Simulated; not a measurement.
Values are calculated unless marked as measured or tabulated.
These are the eigenvalues of the occupied orbitals of an atom or ion with whole-number occupations (eV). Level of theory: scalar-relativistic Kohn-Sham, PBE, spin-polarised, spherical densities, finite nucleus; Fermi nuclear charge, rms radius of each element as measured or else 0.836 A^(1/3) + 0.57 fm (a radial shooting solver on a logarithmic mesh with Libxc functionals).

1s down: -157705.0
1s up: -157705.0
2s up: -31039.14
2s down: -31039.13
2p up: -24472.04
2p down: -24472.03
3s up: -8178.418
3s down: -8178.233
3p up: -6403.640
3p down: -6403.438
3d up: -5149.665
3d down: -5149.504
4s up: -2272.307
4s down: -2272.189
4p up: -1695.763
4p down: -1695.668
4d up: -1217.773
4d down: -1217.665
4f up: -747.1711
4f down: -746.9954
5s up: -583.6461
5s down: -583.1267
5p up: -396.3695
5p down: -395.7224
5d up: -229.1007
5d down: -228.3862
6s up: -134.1744
6s down: -133.6305
6p up: -87.9378
6p down: -87.5694
5f up: -75.7692
5f down: -75.0927

Which element is it, and in what charge state? The configuration may be excited. Open shells, if any, are filled with parallel spins first.

Answer. Z = 104, rutherfordium, charge +5: Rf5+ in [Rn] 5f13. The list shows which subshells hold electrons but not how many an open one holds; the 1s level, -5795.6 hartree, gives Z - s = 107.7 by -(Z - s)^2/2, which with screening and relativity narrows Z to a few neighbours, and the depths of the outer levels then fix element, charge and occupations together.

The run behind this needed 0.41 s of wall time on one thread (processor not recorded).
